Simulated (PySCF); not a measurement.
O4W, singlet, at a GFN2-xTB geometry of the parent state (such geometries of metal compounds can be far from the true shape) (a state made from the parent by changing its charge) (core potentials on W); DF-R2SCAN/def2-TZVP (PySCF).

Here is a job for PySCF.
```python
from pyscf import gto, scf, dft

mol = gto.Mole()
mol.atom = '''
    W     0.00000000   -0.00000000   -0.00000000
    O     1.22151270    0.75059407   -1.05310996
    O     0.81207991   -0.92511978    1.28421374
    O    -1.02182507   -1.09275821   -0.96243355
    O    -1.01176754    1.26728392    0.73132977
'''
mol.basis = 'def2-tzvp'
mol.ecp = {'W': 'def2-tzvp'}
mol.verbose = 4
mol.build()

mf = dft.RKS(mol)
mf.xc = 'r2scan'
mf = mf.density_fit(auxbasis='def2-universal-jkfit')
mf.kernel()
```

It wrote (shortened):

```
PySCF version 2.14.0

[INPUT] verbose = 4
[INPUT] num. atoms = 5
[INPUT] num. electrons = 46
[INPUT] charge = 0
[INPUT] spin (= nelec alpha-beta = 2S) = 0
[INPUT] symmetry False subgroup None
[INPUT] Mole.unit = angstrom
[INPUT] Symbol           X                Y                Z      unit          X                Y                Z       unit  Magmom
[...]
nuclear repulsion = 203.218650794036
number of shells = 58
number of NR pGTOs = 250
number of NR cGTOs = 164
basis = def2-tzvp
ecp = {'W': 'def2-tzvp'}

******** <class 'pyscf.df.df_jk.DFRKS'> ********
method = DFRKS
initial guess = minao
damping factor = 0
level_shift factor = 0
DIIS = <class 'pyscf.scf.diis.CDIIS'>
diis_start_cycle = 1
diis_space = 8
diis_damp = 0
SCF conv_tol = 1e-09
SCF conv_tol_grad = None
SCF max_cycles = 50
direct_scf = False
XC library pyscf.dft.libxc version 7.1.2
    S. Lehtola, C. Steigemann, M. J. T. Oliveira, and M. A. L. Marques,  SoftwareX 7, 1–5 (2018)
XC functionals = r2scan
    J. W. Furness, A. D. Kaplan, J. Ning, J. P. Perdew, and J. Sun,  J. Phys. Chem. Lett. 11, 8208–8215 (2020)
    J. W. Furness, A. D. Kaplan, J. Ning, J. P. Perdew, and J. Sun,  J. Phys. Chem. Lett. 11, 9248–9248 (2020)
    J. W. Furness, A. D. Kaplan, J. Ning, J. P. Perdew, and J. Sun,  J. Phys. Chem. Lett. 11, 8208–8215 (2020)
    J. W. Furness, A. D. Kaplan, J. Ning, J. P. Perdew, and J. Sun,  J. Phys. Chem. Lett. 11, 9248–9248 (2020)
radial grids:
    Treutler-Ahlrichs [JCP 102, 346 (1995); DOI:10.1063/1.469408] (M4) radial grids

becke partition: Becke, JCP 88, 2547 (1988); DOI:10.1063/1.454033
pruning grids: <function nwchem_prune>
grids dens level: 3
symmetrized grids: False
atomic radii adjust function: <function treutler_atomic_radii_adjust>
small_rho_cutoff = 0
Set gradient conv threshold to 3.16228e-05
Initial guess from minao.
tot grids = 80640
init E= -347.344114301503

WARN: HOMO -0.558956645734782 == LUMO -0.558955780131004

cycle= 1 E= -367.316003256832  delta_E=  -20  |g|= 1.87  |ddm|=  8.9
[...]
cycle= 2 E= -354.883674213383  delta_E= 12.4  |g|= 6.88  |ddm|= 4.82
[...]
cycle= 3 E= -366.087291665854  delta_E= -11.2  |g|= 2.97  |ddm|= 4.22
[...]
cycle= 4 E= -367.005799629707  delta_E= -0.919  |g|= 2.03  |ddm|= 2.24

WARN: HOMO -0.336084585498689 == LUMO -0.335725954260911

cycle= 5 E= -368.008613283302  delta_E=   -1  |g|= 0.231  |ddm|= 1.59
[...]
cycle= 6 E= -367.794522378145  delta_E= 0.214  |g|= 0.907  |ddm|= 1.38

WARN: HOMO -0.334014392113463 == LUMO -0.333340377647262

[...]
[...]
cycle= 26 E= -367.894480031582  delta_E= 0.0573  |g|= 0.667  |ddm|= 1.43
[...]
cycle= 27 E= -367.91771102884  delta_E= -0.0232  |g|= 0.603  |ddm|= 0.549
[...]
cycle= 28 E= -367.835187497817  delta_E= 0.0825  |g|= 0.809  |ddm|= 1.07
[...]
cycle= 29 E= -367.918799189323  delta_E= -0.0836  |g|= 0.598  |ddm|= 0.315
[...]
cycle= 30 E= -367.830792662274  delta_E= 0.088  |g|= 0.821  |ddm|= 1.45
[...]
cycle= 31 E= -367.828994438548  delta_E= 0.0018  |g|= 0.822  |ddm|=  1.3
[...]
cycle= 32 E= -367.770503123673  delta_E= 0.0585  |g|= 0.94  |ddm|= 1.44

WARN: HOMO -0.340487394286688 == LUMO -0.339675252607233

cycle= 33 E= -367.921803211043  delta_E= -0.151  |g|= 0.595  |ddm|= 0.499
[...]
cycle= 34 E= -367.760001295025  delta_E= 0.162  |g|= 0.953  |ddm|= 1.38

WARN: HOMO -0.338695396656822 == LUMO -0.33847632114819

cycle= 35 E= -367.943770999148  delta_E= -0.184  |g|= 0.512  |ddm|= 1.34
[...]
cycle= 36 E= -367.850094945922  delta_E= 0.0937  |g|= 0.777  |ddm|= 1.08

WARN: HOMO -0.339256529333705 == LUMO -0.338341876957636

cycle= 37 E= -367.933795882819  delta_E= -0.0837  |g|= 0.557  |ddm|= 1.44
[...]
cycle= 38 E= -367.755635564934  delta_E= 0.178  |g|= 0.964  |ddm|= 1.27
[...]
cycle= 39 E= -367.912141410093  delta_E= -0.157  |g|= 0.603  |ddm|= 1.44

WARN: HOMO -0.339396584614872 == LUMO -0.338448603154254

cycle= 40 E= -367.917598423626  delta_E= -0.00546  |g|= 0.608  |ddm|= 1.44

WARN: HOMO -0.339929106699941 == LUMO -0.33956903979575

cycle= 41 E= -367.93640710593  delta_E= -0.0188  |g|= 0.533  |ddm|= 0.669
[...]
cycle= 42 E= -367.904395058078  delta_E= 0.032  |g|= 0.625  |ddm|= 0.678

WARN: HOMO -0.340085665285177 == LUMO -0.339125706630483

cycle= 43 E= -367.924272010049  delta_E= -0.0199  |g|= 0.571  |ddm|= 0.628
[...]
cycle= 44 E= -367.688699969331  delta_E= 0.236  |g|= 1.09  |ddm|= 1.45
[...]
cycle= 45 E= -367.882450236762  delta_E= -0.194  |g|= 0.698  |ddm|= 0.844
[...]
cycle= 46 E= -367.87654615441  delta_E= 0.0059  |g|= 0.711  |ddm|= 1.23

WARN: HOMO -0.339888043913485 == LUMO -0.339278511704239

cycle= 47 E= -367.927925653126  delta_E= -0.0514  |g|= 0.547  |ddm|= 1.24
[...]
cycle= 48 E= -367.875195662112  delta_E= 0.0527  |g|= 0.711  |ddm|= 1.43
[...]
cycle= 49 E= -367.91020719976  delta_E= -0.035  |g|= 0.607  |ddm|= 0.307

WARN: HOMO -0.34022349159017 == LUMO -0.339620077447994

cycle= 50 E= -367.93835355099  delta_E= -0.0281  |g|= 0.535  |ddm|= 1.41
SCF not converged.
SCF energy = -367.93835355099
```

Convergence was not reached.
